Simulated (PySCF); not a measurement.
Ligand exchange on a metal centre used in film growth or etching (Ta F-CH3). All species are isolated molecules in the gas phase.

These are PySCF 2.14.0 with B3LYP-D3(BJ)/def2-TZVP // PBE-D3(BJ)/def2-SVP values and carry that method's errors. B3LYP has the VWN-RPA correlation part, as in Gaussian. 

```tsv
species	charge on the central atom (Mulliken) (e)	HOMO–LUMO gap (eV)	coordination number
0 of 5 F replaced by CH3	[?]	[?]	5
1 of 5 F replaced by CH3 ([Ta(F)4(CH3)])	1.61	6.72	5
4 of 5 F replaced by CH3 ([Ta(F)(CH3)4])	1.25	5.03	5
5 of 5 F replaced by CH3 ([Ta(CH3)5])	1.30	[?]	5
```

Problem. Some entries are withheld; supply them.

Solution. 
- 0 of 5 F replaced by CH3, charge on the central atom (Mulliken) (e): 1.81
- 0 of 5 F replaced by CH3, HOMO–LUMO gap (eV): 8.88
- 5 of 5 F replaced by CH3 ([Ta(CH3)5]), HOMO–LUMO gap (eV): 5.20
